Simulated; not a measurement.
Geometry optimisation, RKS revPBE/def2-SVP.

Input:

```yaml
crystal:
  periodic: [false, false, false]
  atoms:
    - { symbol: C, position_ang: [-0.27479, 0.82331, -0.25188] }
    - { symbol: Al, position_ang: [0.45097, -0.99868, 0.40114] }
    - { symbol: O, position_ang: [-0.00654, -2.49228, 0.0885] }
    - { symbol: F, position_ang: [1.73889, -0.46573, 1.42066] }
    - { symbol: H, position_ang: [-1.13143, 0.77152, -0.9302] }
    - { symbol: H, position_ang: [-0.57788, 1.44894, 0.59475] }
    - { symbol: H, position_ang: [0.50546, 1.39197, -0.76952] }
total_charge: -1
basis:
  gaussian: { orbitals: def2-SVP }
hamiltonian:
  xc: revpbe
relax:
  f_tol: 0.015
  max_steps: 40
```

Run as:

```bash
$ dft run input.yaml --threads 1 --pin off --max-ram 2048MiB --backend cpu --events-out ev --progress --plain --runs-dir out
```

Q: Where does it end, and by what steps?

A: The run converged. Limits of this set-up: an anion without diffuse functions, the dipole of an ion depends on the origin. After 5 steps the energy has fallen by 0.122 eV; F4 moved furthest, 0.06 Å.

```tsv
step	energy less start (eV)	largest force component (eV/Å)	accepted
0	0.0000	2.967	yes
1	-0.0934	1.423	yes
2	-0.1206	0.138	yes
3	-0.1210	0.124	yes
4	-0.1219	0.018	yes
5	-0.1220	0.003	yes
```

```xyz
7
Properties=species:S:1:pos:R:3
C -0.271 0.827 -0.249
Al 0.459 -0.949 0.406
O -0.039 -2.499 0.074
F 1.780 -0.499 1.441
H -1.134 0.719 -0.942
H -0.605 1.465 0.603
H 0.514 1.415 -0.781
```

Whether the end is a true minimum wasn't checked by a vibrational analysis.

The run took 14 s on 1 CPU thread of a shared host.
